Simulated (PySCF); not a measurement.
**Spinor energies of Fr(86+) (francium, charge +86)**

Start: 1s1; 1s1/2 filled at m_j = +1/2. Calculated with PySCF 2.14 in an uncontracted even-tempered set (14 s from 340 bohr⁻², ratio 2.4; 12 p from 450 bohr⁻², ratio 2.4; 3 d from 1400 bohr⁻², ratio 2.6; 3 f from 2000 bohr⁻², ratio 2.6): generalised Hartree-Fock with the X2C-1e Hamiltonian and a Gaussian nucleus; one run each with spin-orbit coupling (SO) switched off, then screened by Boettger's factors.

```csv
spinor shell,electrons,"ε, spin-free (eV)","ε, screened SO (eV)",weight of nominal j (screened SO),"rms radius, screened SO (bohr)"
1s1/2,1,-116077.4,-116077.4,1.000,0.0164
```

| quantity | spin-free | screened SO |
| --- | --- | --- |
| E (hartree) | -4265.76402 | -4265.76402 |
| M_J | 1/2 | 1/2 |
| ⟨J²⟩ | 0.750 | 0.750 |
| ⟨L²⟩ | 0.000 | 0.000 |
| ⟨S²⟩ | 0.750 | 0.750 |

Breit and QED terms are absent; they matter most for the inner s and p1/2 levels.

Densities and radii are taken from the X2C orbitals without a picture-change correction, which distorts them close to the nucleus.

Without spin-orbit coupling the j labels of p, d and f shells carry no meaning; the spin-free column gives the mean over the occupied spinors of each nl shell.
